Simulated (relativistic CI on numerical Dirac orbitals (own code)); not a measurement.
Line list: Electric-dipole lines, Rg³⁴⁺

These numbers are calculated, not measured: Dirac-Coulomb-Breit CI, separate exchange-only KLI orbitals for each configuration, model QED (radiative potential, 1s self-energy scaled to tabulated hydrogen-like ionisation energies up to Z = 110 and extrapolated), unscaled Slater integrals (own radial code, finite nucleus).

CI space (outside the closed core [Kr] 4d10 4f14): 5s2 5p6 5d9, 5s2 5p6 5d8 5f, 5s2 5p5 5d10, 5s2 5p6 5d8 6s, 5s2 5p6 5d8 5g, 5s2 5p5 5d9 5f, 5s 5p6 5d10, 5s2 5p6 5d7 5f 6s, 5s2 5p6 5d8 6p, 5s2 5p5 5d9 5g, 5s 5p6 5d9 5f, 5s2 5p6 5d7 6s 6p, 5s2 5p6 5d8 6d, 5s2 5p5 5d9 6s, 5s2 5p6 5d7 6s2, 5s2 5p6 5d6 5f 6s2, 5s2 5p6 5d6 5g 6s2, 5s2 5p5 5d7 5f 6s2. Double excitations out of closed p, d and f shells are left out; levels of such configurations are missing from the list, as are those of other unlisted configurations, and high levels can miss mixing partners.

```csv
λ vac (Å),Lower,Upper,A (s⁻¹),log gf,S velocity/length
32.688,5s2 5p6 5d9 2D_3/2 [2],5s2 5p6 5d8 6p 2F°_5/2 [163],2.03e+12,0.29,0.93
37.903,5s2 5p6 5d9 2D_5/2 [1],5s2 5p6 5d8 6p 2F°_7/2 [113],2.77e+12,0.68,0.79
37.920,5s2 5p6 5d9 2D_5/2 [1],5s2 5p6 5d8 6p 2P°_3/2 [112],2.65e+12,0.36,0.79
38.122,5s2 5p6 5d9 2D_3/2 [2],5s2 5p6 5d8 6p 2D°_3/2 [115],4.11e+12,0.55,0.78
38.160,5s2 5p6 5d9 2D_5/2 [1],5s2 5p6 5d8 6p 2D°_5/2 [110],2.19e+12,0.46,0.78
45.813,5s2 5p6 5d9 2D_5/2 [1],5s2 5p6 5d8 5f 2P°_3/2 [81],1.03e+13,1.11,0.69
45.851,5s2 5p6 5d9 2D_5/2 [1],5s2 5p6 5d8 5f 2F°_7/2 [80],1.03e+13,1.41,0.70
45.932,5s2 5p6 5d9 2D_3/2 [2],5s2 5p6 5d8 5f 2F°_5/2 [102],1.09e+13,1.31,0.70
46.053,5s2 5p6 5d9 2D_5/2 [1],5s2 5p6 5d8 5f 2D°_5/2 [76],9.56e+12,1.26,0.64
46.765,5s2 5p6 5d9 2D_3/2 [2],5s2 5p6 5d8 5f 2D°_3/2 [101],8.65e+12,1.05,0.63
50.381,5s2 5p6 5d9 2D_3/2 [2],5s2 5p6 5d8 5f 2P°_1/2 [94],4.06e+12,0.49,0.61
53.106,5s2 5p6 5d8 5f 4P°_3/2 [3],5s2 5p5 5d9 5f 4D_3/2 [196],1.26e+12,0.33,0.77
53.124,5s2 5p6 5d8 5f 2F°_5/2 [4],5s2 5p5 5d9 5f 4G_5/2 [197],9.23e+11,0.37,0.74
53.194,5s2 5p6 5d8 5f 2F°_5/2 [4],5s2 5p5 5d9 5f 4D_3/2 [196],1.65e+12,0.45,0.76
53.468,5s2 5p6 5d8 5f 4F°_7/2 [5],5s2 5p5 5d9 5f 4G_5/2 [197],9.90e+11,0.41,0.77
53.607,5s2 5p6 5d8 5f 2F°_5/2 [4],5s2 5p6 5d8 5g 2G_7/2 [192],9.25e+11,0.50,0.82
54.517,5s2 5p6 5d8 5f 4G°_9/2 [7],5s2 5p6 5d8 5g 2H_9/2 [194],7.12e+11,0.50,0.78
54.793,5s2 5p6 5d8 5f 4H°_11/2 [10],5s2 5p6 5d8 5g 2H_9/2 [194],8.54e+11,0.58,0.82
55.092,5s2 5p6 5d8 5f 2I°_13/2 [6],5s2 5p6 5d8 5g 2H_11/2 [182],6.81e+11,0.57,0.84
55.238,5s2 5p6 5d8 5f 4G°_9/2 [7],5s2 5p6 5d8 5g 2H_11/2 [182],7.58e+11,0.62,0.92
55.521,5s2 5p6 5d8 5f 4H°_11/2 [10],5s2 5p6 5d8 5g 2H_11/2 [182],8.84e+11,0.69,0.82
55.819,5s2 5p6 5d8 5f 4I°_15/2 [15],5s2 5p5 5d9 5f 4H_13/2 [195],1.29e+12,0.93,0.90
56.279,5s2 5p6 5d8 5f 2H°_9/2 [13],5s2 5p6 5d8 5g 2I_11/2 [186],1.20e+12,0.83,0.96
56.282,5s2 5p6 5d8 5f 4H°_11/2 [10],5s2 5p6 5d8 5g 2I_13/2 [178],8.78e+11,0.77,0.99
56.737,5s2 5p6 5d8 5f 2I°_13/2 [6],5s2 5p6 5d8 5g 2K_15/2 [173],1.33e+12,1.01,1.04
56.839,5s2 5p6 5d8 5f 2H°_11/2 [20],5s2 5p5 5d9 5f 4H_13/2 [195],9.10e+11,0.79,0.90
58.051,5s2 5p6 5d8 5f 4H°_13/2 [18],5s2 5p6 5d8 5g 4I_15/2 [179],1.17e+12,0.98,0.98
58.133,5s2 5p6 5d8 5f 2I°_13/2 [6],5s2 5p5 5d9 5f 2H_11/2 [152],9.89e+11,0.78,0.92
58.582,5s2 5p6 5d8 5f 4G°_11/2 [23],5s2 5p6 5d8 5g 4H_13/2 [190],1.07e+12,0.89,0.95
58.646,5s2 5p6 5d8 5f 4I°_15/2 [15],5s2 5p6 5d8 5g 4K_17/2 [171],1.31e+12,1.08,1.05
```

Terms are leading LS components. Brackets give the number of a level in order of energy, since labels repeat. The list gives strong lines, with weight on those to low levels, among the lowest 200 of 3147 levels, so that lines to higher ones, which can be the strongest, are missing. Levels whose partners in the same complex of configurations lie outside the list can be far off, and so can their lines. Rates are taken at the computed energies, electric ones in the length gauge. A velocity-to-length ratio far from 1 marks an uncertain rate.

At this charge energies of transitions that change n are usually good to better than 1 %, and those within a shell (Δn = 0) to a few per cent.

LS names give the leading component of a level, which can be under half, so a name can repeat, a term be missing and a line seem to break the LS rules.

Time and hardware: the run behind this needed 4.6 s of wall time on one thread of Arm Neoverse N1. The host was shared with other jobs, which can slow a run.
